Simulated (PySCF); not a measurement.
# Vertical ionisation of several complexes

Computed with PySCF 2.14.0, PBE0, def2-SVP on the ligands and scalar-relativistic core potentials on the metal (def2; Stuttgart 1997 for actinides; CRENBL for Ra), no spin-orbit coupling, vacuum. One electron is taken off at the relaxed geometry; the lower of the one or two spin states computed is given. Charges are Mulliken's.

| compound | state | point group | M–first ligand (Å) | ionisation energy (eV) | −ε(HOMO) (eV) | state after | change of charge on M (e) | spin on M after (e) |
| --- | --- | --- | --- | --- | --- | --- | --- | --- |
| PbF2 | singlet | C2v | 2.052 | 11.15 | 8.68 | doublet | 0.50 | 0.20 |
| BiH3(H2O) | singlet | Cs | 1.798 | 9.38 | 7.15 | doublet | 0.38 | 0.52 |
| Bi(NH2)3(H2O) | singlet | Cs | 2.180 | 8.39 | 6.43 | doublet | 0.16 | -0.15 |
| Lu(OCH3)3(NH3) | singlet | Cs | 1.996 | 7.97 | 6.32 | doublet | 0.16 | -0.11 |
| Pb(SH)2 | singlet | C2v | 2.545 | 8.78 | 6.85 | doublet | 0.25 | -0.18 |

**Question.** What follows for compound Hg(CN)2, state singlet, point group D∞h, M–first ligand (Å) 2.017?

**Answer.** ionisation energy (eV): 12.18, −ε(HOMO) (eV): 10.02, state after: doublet, change of charge on M (e): 0.20, spin on M after (e): 0.01.

One start shape was tried for each compound. Distances are means of the shortest metal–ligand contacts. Open shells may have lower solutions than those found. Not shown here to be minima: Bi(NH2)3(H2O), Lu(OCH3)3(NH3). Where the spin on M lies well between 0 and 1 the hole is shared, which such functionals overdo.

Time and hardware: 18 timed runs behind this (inputs of 3 to 20 atoms) needed 1 s to 7.9 min of wall time each (median 7.7 s), on 2 to 4 threads of various Arm Neoverse and Intel Xeon processors. The hosts were shared, so the times are rough.
